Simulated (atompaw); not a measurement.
## sulfur PAW (atompaw): all-electron and pseudo phase curves

| Quantity | Value |
| --- | --- |
| Element | S |
| Generator | atompaw 4.2.0.5 |
| Type | PAW |
| Functional | PBE |
| Relativity | scalar-relativistic |
| Frozen core | [Ne] |
| Valence charge | 6 |
| Reference configuration | 3s2 3p3 (charge +1) |
| Partial waves | 3s (bound): rc 1.35 bohr; 3s channel at -1.05 Ry: rc 1.35 bohr; 3p (bound): rc 1.30 bohr; 3p channel at -0.9 Ry: rc 1.35 bohr |
| Local potential | troulliermartins scheme with l = 2 at -0.5 Ry, radius 0.95 bohr |
| Core correction | smooth core density matched at 0.90 bohr |
| Augmentation charge | besselshape compensation charge, radius 1.25 bohr; PAW radius 1.35 bohr; waves and projectors: custom rrkj gramschmidtortho |

The phase is arctan(r·u′/u) with u = r·R(r), unwrapped; energies in Ry, scanned from -4 to 5 Ry. A pole is an energy at which the radial function vanishes at the test radius. The pseudo phase is shifted by a multiple of π to meet the all-electron one at the reference energy, and phase errors are pseudo minus all-electron; the curves can meet again beyond the range given. Levels narrower than the energy grid can be missing from the lists of poles.

| channel | radius (bohr) | reference energy (Ry) | poles, all-electron | poles, pseudo | unbroken range about the reference energy with phases within 0.05 rad | phase error 1 Ry above the reference energy (rad) |
| --- | --- | --- | --- | --- | --- | --- |
| s | 1.36 | -2.03 | none | -2.86 | above -2.8 | -0.000 |
| p | 1.36 | -1.23 | none | none | the whole range | +0.001 |

Note: ghost state, extra bound levels that the all-electron valence spectrum of the same l lacks: s at -38.9 eV. A true bound ghost makes a file unfit for plane-wave use.

Phases in the s channel:

| E (Ry) | all-electron | pseudo |
| --- | --- | --- |
| -4.00 | 0.869 | 4.010 |
| -3.76 | 0.818 | 3.959 |
| -3.52 | 0.759 | 3.900 |
| -3.28 | 0.691 | 3.831 |
| -3.04 | 0.610 | 3.750 |
| -2.80 | 0.516 | 0.519 |
| -2.56 | 0.406 | 0.406 |
| -2.32 | 0.280 | 0.280 |
| -2.08 | 0.139 | 0.139 |
| -1.84 | -0.015 | -0.015 |
| -1.60 | -0.174 | -0.174 |
| -1.36 | -0.332 | -0.332 |
| -1.12 | -0.481 | -0.481 |
| -0.88 | -0.616 | -0.616 |
| -0.64 | -0.735 | -0.735 |
| -0.40 | -0.838 | -0.838 |
| -0.16 | -0.926 | -0.926 |
| 0.08 | -1.002 | -1.002 |
| 0.32 | -1.066 | -1.066 |
| 0.56 | -1.122 | -1.122 |
| 0.80 | -1.170 | -1.170 |
| 1.04 | -1.212 | -1.212 |
| 1.28 | -1.249 | -1.248 |
| 1.52 | -1.281 | -1.281 |
| 1.76 | -1.310 | -1.310 |
| 2.00 | -1.336 | -1.335 |
| 2.24 | -1.359 | -1.358 |
| 2.48 | -1.380 | -1.379 |
| 2.72 | -1.399 | -1.399 |
| 2.96 | -1.417 | -1.416 |
| 3.20 | -1.433 | -1.432 |
| 3.44 | -1.448 | -1.447 |
| 3.68 | -1.462 | -1.461 |
| 3.92 | -1.474 | -1.474 |
| 4.16 | -1.486 | -1.486 |
| 4.40 | -1.498 | -1.497 |
| 4.64 | -1.508 | -1.508 |
| 4.88 | -1.518 | -1.518 |

Cost: the atompaw run behind this needed 0.69 s on one thread (processor not recorded).
